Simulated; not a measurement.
Geometry optimisation, RKS PBE-D4/def2-SVP.

The input (input.yaml):

```yaml
crystal:
  periodic: [false, false, false]
  atoms:
    - { symbol: W, position_ang: [0.0, 0.0, 0.0] }
    - { symbol: Cl, position_ang: [0.0, 0.0, 2.74] }
    - { symbol: H, position_ang: [1.72, 0.0, 0.0] }
    - { symbol: O, position_ang: [0.0, 1.94, 0.0] }
    - { symbol: H, position_ang: [-0.6343, 2.2771, -0.71] }
    - { symbol: H, position_ang: [-1.72, 0.0, 0.0] }
    - { symbol: H, position_ang: [0.0, -1.72, 0.0] }
    - { symbol: H, position_ang: [0.0, 0.0, -1.72] }
    - { symbol: Si, position_ang: [1.827, 1.9032, 0.8766] }
    - { symbol: H, position_ang: [2.883, 1.2483, 1.643] }
    - { symbol: H, position_ang: [2.4126, 2.5833, -0.275] }
    - { symbol: H, position_ang: [1.1461, 2.8789, 1.7227] }
    - { symbol: H, position_ang: [1.0623, 1.1066, 2.2075] }
basis:
  gaussian: { orbitals: def2-SVP }
hamiltonian:
  xc: pbe
  dispersion: d4
relax:
  f_tol: 0.15
  max_steps: 25
  restrain:
    - { distance: [0, 8], at: 2.48, k: 30.0 }
    - { distance: [12, 1], at: 1.37, k: 30.0 }
    - { distance: [0, 1], at: 3.59, k: 30.0 }
    - { distance: [12, 8], at: 2.66, k: 30.0 }
```

Command:

```bash
$ dft run input.yaml --threads 4 --pin off --max-ram 5120MiB --backend cpu --events-out ev --progress --plain --runs-dir out
```

Question: Where does it end, and by what steps?

Answer: It did not converge within its limit. The restraints hold the end off the free minimum; the threshold counts their pulls, which the force column leaves out. Restrained pairs: W1–Si9 (2.78 → 2.48 Å), Cl2–H13 (1.62 → 1.38 Å), W1–Cl2 (2.74 → 3.59 Å), Si9–H13 (1.73 → 2.66 Å). After 24 steps the energy has fallen by 5.461 eV (the restraints' own energy left out); Cl2 moved furthest, 1.81 Å.

```
step  energy less start (eV)  largest force component (eV/Å)  accepted
   0                  0.0000                           2.788       yes
   1                 -0.2460                           2.479       yes
   2                 -0.3502                           4.619       yes
   3                 -1.1347                           4.300       yes
   4                 -2.4169                           3.017       yes
   5                 -3.2697                           1.628       yes
   6                 -3.6805                           1.037       yes
   7                 -3.8788                           0.824       yes
   8                 -4.0329                           1.844       yes
   9                 -4.1361                           1.745       yes
  10                 -4.2253                           0.894       yes
  11                 -4.2572                           0.852       yes
  12                 -4.2800                           1.166       yes
  13                 -4.3113                           1.092       yes
  14                 -4.3378                           1.116       yes
  15                 -4.3712                           0.900       yes
  16                 -4.4360                           0.820       yes
  17                 -4.5317                           0.961       yes
  18                 -4.6521                           1.296       yes
  19                 -4.8440                           1.322       yes
  20                 -5.0487                           0.982       yes
  21                 -5.2071                           0.826       yes
  22                 -5.3062                           0.556       yes
  23                 -5.3989                           0.824       yes
  24                 -5.4613                           0.612       yes
```

```xyz
13
Properties=species:S:1:pos:R:3
W 0.091 0.398 -0.488
Cl -1.066 1.462 2.740
H 1.718 0.494 -1.141
O -1.055 1.867 -0.390
H -1.259 2.224 0.511
H -0.742 -1.035 -0.053
H 0.779 -0.509 0.793
H 0.334 -0.062 -2.118
Si 2.098 1.216 0.716
H 3.308 0.365 1.007
H 2.583 2.536 0.121
H 1.608 1.630 2.159
H 0.300 1.631 2.627
```

The run took 30 s on 4 threads of Intel(R) Xeon(R) 6975P-C (Granite Rapids), on a shared host, peak memory 0.21 GiB.
